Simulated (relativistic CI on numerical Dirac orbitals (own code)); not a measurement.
## Sensitivity of the levels of Fl V to α and to the nuclear radius

Calculated at this level of theory: Dirac-Coulomb-Breit CI, orbitals from a KLI potential per configuration, valence Slater integrals scaled by 0.85, P86 correlation energy added to each configuration, derivatives by finite differences, QED left out (own radial code, finite nucleus).

CI space (outside the closed core [Rn] 5f14): 6d⁹7s, 6d¹⁰, 6d⁸7s², 6d⁹7p, 6d⁹7d, 6d⁷7s²7p, 6d⁸7s7p, 6d⁸7s6f. Levels of other configurations are missing.

With x = (α/α₀)² − 1 an excitation energy changes as ω = ω₀ + qx; K = 2q/ω₀ is the relative enhancement. Terms are leading LS components, so labels can repeat. The field-shift factor is F = δν/δ⟨r²⟩ for the transition from the lowest level.

Lowest level 6d¹⁰ ¹S0.

```tsv
Level	ω₀ (cm⁻¹)	q (cm⁻¹)	K	F (GHz/fm²)
6d⁹7s ³D3	24615.0	-245800	-20	1910
6d⁹7s ³D2	30060.9	-249800	-16.6	1950
6d⁹7s ³D1	58604.6	-221200	-7.55	1980
6d⁹7s ³D2	58772.0	-315100	-10.7	2630
6d⁸7s² ³F4	60021.5	-504000	-16.8	3930
6d⁸7s² ³P2	73737.8	-401800	-10.9	3210
6d⁸7s² ³P0	84711.4	-494100	-11.7	3870
6d⁸7s² ³F3	91850.3	-481000	-10.5	4010
6d⁸7s² ³P2	100390.3	-476200	-9.49	3980
6d⁸7s² ³P1	103823.2	-481500	-9.27	4010
6d⁸7s² ¹G4	105792.8	-482200	-9.12	4010
6d⁹7p ³P°2	112622.5	-228200	-4.05	718
6d⁹7p ³F°3	116273.4	-215200	-3.7	640
6d⁸7s7p ⁵D°4	129370.9	-457100	-7.07	2460
6d⁸7s² ³F2	131500.7	-453700	-6.9	4050
6d⁸7s7p ³F°2	139149.9	-394500	-5.67	2050
6d⁸7s7p ³G°5	140000.8	-451300	-6.45	2460
6d⁸7s7p ³D°1	143880.5	-398400	-5.54	2130
6d⁹7p ³F°2	144611.9	-371500	-5.14	1880
6d⁸7s7p ³D°3	145157.0	-443400	-6.11	2400
6d⁸7s7p ³G°4	147206.9	-439600	-5.97	2380
6d⁸7s7p ³D°3	149936.3	-434600	-5.8	2340
6d⁸7s² ¹S0	154407.6	-455800	-5.9	4050
```

At this charge configurations can still be misplaced by up to about 7 % of their energy. Levels and lines within the n = 5 or 6 shells can be off by up to 10 % or somewhat more, and those that change n by about 2 %, since core polarisation is missing.
